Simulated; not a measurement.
Consider the silylene formation by 1,1-elimination: `S[SiH2][CH2][GeH3]` → `[CH3][GeH3]` + `[SiH]S`.

Computed with an electronic-structure code on PBE0-D4/def2-TZVP structures; ΔE is electronic, products minus reactants. CBS: MP2 limit from def2 TZ/QZ plus the TZ coupled-cluster correction, frozen cores. This one scheme is used for every species. Functionals use def2-TZVPP. For Ge outer-core shells are correlated without core-valence functions, which leaves a few kJ/mol of doubt a bond. Scalar relativity is left out up to krypton. Each species was taken in one conformer, which may not be the lowest.

`S[SiH2][CH2][GeH3]`:

Cartesian coordinates in Å:
```
S 2.245 1.035 0.455
Si 1.270 -0.759 -0.196
C -0.551 -0.755 0.189
Ge -1.474 0.889 -0.360
H 1.990 0.833 1.760
H 1.934 -1.948 0.403
H 1.490 -0.759 -1.665
H -0.711 -0.898 1.261
H -1.016 -1.605 -0.323
H -0.936 1.367 -1.719
H -1.259 1.991 0.688
H -2.982 0.610 -0.492
```

`[CH3][GeH3]`:

```xyz
8

C     0.952    0.070    0.402
Ge   -0.843   -0.062   -0.356
H     1.692    0.173   -0.392
H     1.023    0.938    1.059
H     1.185   -0.825    0.981
H    -1.172    1.198   -1.177
H    -1.890   -0.202    0.764
H    -0.947   -1.289   -1.279
```

`[SiH]S`:

```xyz
4

Si    0.723    0.835   -0.076
S    -0.706   -0.722    0.002
H     1.486    0.165    1.062
H    -1.502   -0.278   -0.988
```

(1) Is it downhill or uphill in electronic energy at CCSD(T)/CBS, and by how much? (Best estimate.)

(2) What do these levels give: PBE0-D4, r2SCAN0-D4, CAM-B3LYP-D4, ωB97X-V, CCSD/def2-TZVPP, HF/def2-QZVPP? (An estimate is asked.)

Largest T1 diagnostic among the species: 0.016.

Results:

(1) The program gave: Uphill: ΔE = +171.5 kJ/mol.

(2) The program gave: PBE0-D4 174.8, r2SCAN0-D4 183.8, CAM-B3LYP-D4 168.5, ωB97X-V 180.1, CCSD/def2-TZVPP 163.4, HF/def2-QZVPP 153.1 kJ/mol.

From BLYP to BHLYP (50 % exact exchange), in def2-TZVPP and without D4, ΔE moves by +39.2 kJ/mol. In def2-TZVPP, CCSD(T) changes the Hartree–Fock value by +12.3 kJ/mol (the triples alone add +1.9 kJ/mol) and MP2 changes it by +30.7 kJ/mol.

Wall times of runs on species here (4 to 12 atoms): PBE0-D4/def2-TZVPP single point (3 runs), 1.4 to 2.8 s each on 2 to 4 threads; r2SCAN0-D4/def2-TZVPP single point (3 runs), 2 to 4.3 s each on 2 to 4 threads; wB97X-V/def2-TZVPP single point (3 runs), 3.1 to 6.5 s each on 2 to 4 threads; PBE0-D4/def2-TZVP relaxation (3 runs), 8.5 to 24 s each on 2 to 4 threads; CCSD(T)/def2-QZVPP single point, 27 s on 2 threads; PBE0-D4/def2-TZVP vibrational analysis (3 runs), 30 s to 2.8 min each on 2 to 4 threads. The processor was Intel Xeon Platinum 8581C (where recorded). Some hosts were shared with other jobs. The program was a development build.
